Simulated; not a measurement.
The gradient vanishes at this geometry of Al2H2O.

```xyz
5

O      0.9850    -0.0567     0.0010
Al    -0.7207     0.0415    -0.0022
Al     2.6969    -0.1550     0.0079
H     -1.5607    -1.3116    -0.0236
H     -1.4005     1.4817     0.0170
```
Charge 0, spin multiplicity 1.

Q: A frequency calculation with PBE/def2-TZVP, restricted follows. What does it show?

A: Minimum. Harmonic wavenumbers (cm⁻¹): 87, 99, 495, 538, 597, 773, 1007, 1877, 1887.
